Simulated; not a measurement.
One group Y is varied and pulled off as a radical: adamantane-like cage (HGe)3(YGe)O6. Gas-phase values, no solvent. Each species was relaxed from one start; no search for lower structures was made at this level. Strings in code marks are SMILES.

All values below come from an electronic-structure code with PBE-D3(BJ)/def2-SVP // PBE0-D3(BJ)/def2-SVP.

```csv
species,HOMO (eV),LUMO (eV),dipole moment (D)
"group removed as a radical (adamantane-like cage (HGe)3(Ge)O6, radical)",–,–,0.65
Y = n-butyl,-6.86,-0.94,–
Y = tert-butyl (adamantane-like cage (HGe)3(tert-butylGe)O6),-6.86,-0.98,___
Y = vinyl (adamantane-like cage (HGe)3(vinylGe)O6),-6.92,-1.90,___
Y = benzyl (adamantane-like cage (HGe)3(benzylGe)O6),___,-1.35,–
Y = trifluoromethyl (adamantane-like cage (HGe)3(trifluoromethylGe)O6),-7.28,-1.41,1.65
"Y = 2,2,2-trifluoroethyl (adamantane-like cage (HGe)3(2,2,2-trifluoroethylGe)O6)",-7.13,-1.19,1.50
Y = but-3-enyl,-6.44,___,–
```

Question: Some entries are withheld; supply them.

Answer: 
- Y = tert-butyl (adamantane-like cage (HGe)3(tert-butylGe)O6), dipole moment (D): 1.61
- Y = vinyl (adamantane-like cage (HGe)3(vinylGe)O6), dipole moment (D): 1.38
- Y = benzyl (adamantane-like cage (HGe)3(benzylGe)O6), HOMO (eV): -6.03
- Y = but-3-enyl, LUMO (eV): -1.11
